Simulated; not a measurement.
def2 core potentials replace the inner electrons of Sn.

Species: football cage [(HSn)11(vinylSn)O14(OH)6]2+, five-coordinate site (charge 2, multiplicity 1).

**Question.** Give a relaxed geometry from PBE-D3(BJ)/def2-SVP.

**Answer.** Several could match; the one computed here: the end point of this relaxation, one of several conformers.
Cartesian coordinates (Å) in one orientation:
```xyz
54

Sn     2.827     0.127    -0.211
Sn     1.093     2.904     0.186
Sn    -2.160     2.821    -0.291
Sn    -3.725    -0.041     0.142
Sn    -2.020    -2.828    -0.249
Sn     1.235    -2.730     0.234
O      2.050     1.438     1.302
O     -0.698     2.947     1.256
O     -2.959     1.559     1.234
O     -2.885    -1.587     1.259
O     -0.553    -2.850     1.299
O      2.157    -1.217     1.330
Sn     1.470     0.105     2.878
Sn    -1.527     1.738     2.834
Sn    -1.446    -1.670     2.861
O     -0.493     0.049     2.044
O      0.370     1.687     3.856
O     -2.378     0.020     3.821
O      0.463    -1.535     3.855
O      1.963     1.674    -1.323
O     -0.377     2.932    -1.363
O     -3.062     1.294    -1.387
O     -2.992    -1.360    -1.368
O     -0.236    -2.873    -1.319
O      2.011    -1.472    -1.290
Sn     0.525     1.746    -2.920
Sn    -2.390    -0.026    -2.950
Sn     0.602    -1.661    -2.892
O     -0.435     0.027    -2.105
O     -1.369     1.586    -3.952
O     -1.292    -1.602    -3.930
O      1.505     0.058    -3.841
H      1.897     4.405     0.328
H     -3.048     4.272    -0.456
H     -5.430    -0.081     0.257
H     -2.839    -4.322    -0.386
H      2.113    -4.188     0.393
H      2.875     0.154     3.864
H     -2.284     2.960     3.772
H     -2.140    -2.912     3.821
H      0.719     2.352     4.480
H     -3.101     0.010     4.477
H      0.794    -2.087     4.589
H      1.204     2.990    -3.889
H     -3.806    -0.069    -3.920
H      1.345    -2.882    -3.842
H     -1.763     2.237    -4.564
H     -1.660    -2.290    -4.518
H      1.985     0.062    -4.692
C      4.950     0.108    -0.250
C      5.622    -0.691     0.595
H      5.447     0.777    -0.973
H      5.121    -1.357     1.318
H      6.726    -0.708     0.595
```
